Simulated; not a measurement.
All-electron atom: neutral iron in [Ar] 3d6 4s2 (the NIST ground configuration). Method: scalar-relativistic Kohn-Sham, BLYP, spin-polarised, spherical densities, point nucleus; open shells are filled with parallel spins first; computed with a radial shooting solver on a logarithmic mesh with Libxc functionals.

Local quantities along the radius. ELF = 1/(1 + alpha^2) is the electron localisation function; alpha = (tau - tau_W)/tau_unif compares the Pauli kinetic energy density with that of the uniform gas (summed over spins). tau is taken from the large components.

r (bohr)    ELF    alpha
0.001929  1.000  0.01604
0.002532  1.000  0.01622
0.003324  1.000  0.01675
0.004363  1.000  0.01771
0.005772  1.000  0.01933
0.007577  1.000  0.02181
0.009945  0.999  0.02572
0.01305   0.999  0.03208
0.01713   0.998  0.04300
0.02249   0.996  0.06323
0.02952   0.989   0.1045
0.03875   0.962   0.1983
0.05127   0.837   0.4412
0.06729   0.508   0.9841
0.08833   0.283    1.590
0.1159    0.379    1.280
0.1522    0.675   0.6936
0.1998    0.821   0.4672
0.2622    0.757   0.5670
0.3442    0.325    1.441
0.4554    0.203    1.980
0.5977    0.618   0.7866
0.7845    0.788   0.5186
1.03      0.704   0.6489
1.352     0.412    1.194
1.774     0.200    2.003
2.329     0.273    1.630
3.057     0.555   0.8962
4.044     0.756   0.5677
5.309     0.794   0.5089
6.968     0.671   0.6997
9.146     0.270    1.644

On this mesh the ELF has minima near r = 0.088, 0.39, 1.8 bohr, which separate the shells, and maxima near 0.20 (0.82), 0.78 (0.79), 5.3 (0.79).

Time and hardware: the calculation behind this took 0.24 s of wall time on one thread of Intel Xeon Platinum 8488C. The host was shared, so the time is rough.
